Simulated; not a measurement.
Reactions of `[CH3][AlH][CH2][SiH2]F`.

Isolated molecules relaxed with PBE0-D4/def2-TZVP; ΔE leaves out vibrations. CCSD(T)/CBS is the MP2 limit (def2-TZVPP, def2-QZVPP) plus CCSD(T) − MP2 in def2-TZVPP, frozen cores. This one scheme is used for every species. Functionals use def2-TZVPP. B3LYP here is the variant with VWN-RPA as its local correlation; programs differ in this. For Se, Ti outer-core shells are correlated without core-valence functions, which leaves a few kJ/mol of doubt a bond. Scalar relativity is left out up to krypton. One conformer a species, not always the lowest.

```tsv
reaction	CCSD(T)/CBS(def2) (kcal/mol)
`[CH3][AlH][CH2][SiH2]F` + `BBC` → `BB(C)[SiH2]F` + `[CH3][AlH][CH3]`	?
`[CH3][AlH][CH2][SiH2]F` + `O[SiH3]` → `[CH3][AlH][O][SiH3]` + `C[SiH2]F`	?
`[CH3][AlH][CH2][SiH2]F` + `C[SiH](O)S` → `CO[SiH](C)S` + `F[SiH2][CH2][AlH2]`	24.5
`[CH3][AlH][CH2][SiH2]F` + `[OH][Ti]([F])([Cl])[SeH]` → `C[O][Ti]([F])([Cl])[SeH]` + `F[SiH2][CH2][AlH2]`	18.7
`[CH3][AlH][CH2][SiH2]F` + H₂S → `F[SiH2]CS` + `[CH3][AlH2]`	19.2
`[CH3][AlH][CH2][SiH2]F` + `BO` → `B[O][AlH][CH3]` + `C[SiH2]F`	-30.6
`[CH3][AlH][CH2][SiH2]F` + `BC(=C)O` → `BC(=C)O[SiH2]F` + `[CH3][AlH][CH3]`	-17.7
`[CH3][AlH][CH2][SiH2]F` + `O[SiH2][SiH3]` → `[CH3][AlH][O][SiH2][SiH3]` + `C[SiH2]F`	-36.9
`[CH3][AlH][CH2][SiH2]F` + `[SiH3]S` → `[CH3][AlH][SiH2]S` + `C[SiH2]F`	?
`[CH3][AlH][CH2][SiH2]F` + CH₃OH → `COC[SiH2]F` + `[CH3][AlH2]`	30.9
```

(1) Fill in the missing values. (Best estimate.)

Largest T1 diagnostic: 0.023, for `[OH][Ti]([F])([Cl])[SeH]`.

Answers

(1) The program gave: `[CH3][AlH][CH2][SiH2]F` + `BBC` → `BB(C)[SiH2]F` + `[CH3][AlH][CH3]`: +8.2 kcal/mol; `[CH3][AlH][CH2][SiH2]F` + `O[SiH3]` → `[CH3][AlH][O][SiH3]` + `C[SiH2]F`: -36.4 kcal/mol; `[CH3][AlH][CH2][SiH2]F` + `[SiH3]S` → `[CH3][AlH][SiH2]S` + `C[SiH2]F`: +2.7 kcal/mol.

Wall-clock times of runs on species here (3 to 14 atoms): PBE0-D4/def2-TZVPP single point (25 runs), 0.25 to 15 s each on 2 to 4 threads, plus one NVIDIA H100 GPU for 2 of the runs; PBE0-D4/def2-TZVP vibrational analysis (16 runs), 2.9 s to 6.5 min each on 2 threads. They ran on various AMD EPYC, Arm Neoverse and Intel Xeon processors (where recorded). Some hosts and some GPUs were shared with other jobs. The program was a development build.
